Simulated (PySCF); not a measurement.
Choosing a molecule for a target property.

Each SMILES stands for a single optimised conformer of the isolated species, non-relativistic unless stated. Electronic properties by PySCF.

The conformers computed, where there is a choice (atom-mapped SMILES and torsion angles):
- `[CH3:1][S:2][c:3]1[n:4][n:5]([SiH3:6])[n:7][c:8]1[CH3:9]`: C1–S2–C3–N4 1°
- `[CH3:1]/[N:2]=[CH:3]/[CH:4]1[CH2:5][O:6][CH2:7]1`: N2–C3–C4–C5 -131°
- `[CH3:1][N:2]([CH3:3])/[CH:4]=[CH:5]/[CH:6]=[O:7]`: C1–N2–C4–C5 -2°, C4–C5–C6–O7 0°

**Question.** Wanted: HOMO–LUMO gap above 7.3 eV (PBE0/def2-SVPD) and electronic spatial extent ⟨r²⟩ about the centre of nuclear charge below 1500 bohr² (PBE0/def2-SVPD), at PBE0-D3(BJ)/def2-SVP geometries. Which candidate meets both?
A. `CN(C)/C=C/C=O`
B. `CSc1nn([SiH3])nc1C`
C. `FC(F)=C(F)Cl`
D. `C/N=C/C1COC1`

**Answer.** C. Computed values:
```
           species  HOMO–LUMO gap  electronic spatial extent ⟨r²⟩ about the centre of nuclear charge
     CN(C)/C=C/C=O        5.26 eV                                                         1026 bohr²
CSc1nn([SiH3])nc1C        5.91 eV                                                         1959 bohr²
      C/N=C/C1COC1        7.01 eV                                                         1007 bohr²
      FC(F)=C(F)Cl        7.62 eV                                                          658 bohr²
```

Timing: 4 timed runs behind this (TDDFT PBE0/def2-SVPD; inputs of 6 to 18 atoms) took 20 s to 1.8 min of wall time each, on one thread of Arm Neoverse V1 or Intel Xeon 6975P-C (where recorded). Some hosts were shared with other jobs.
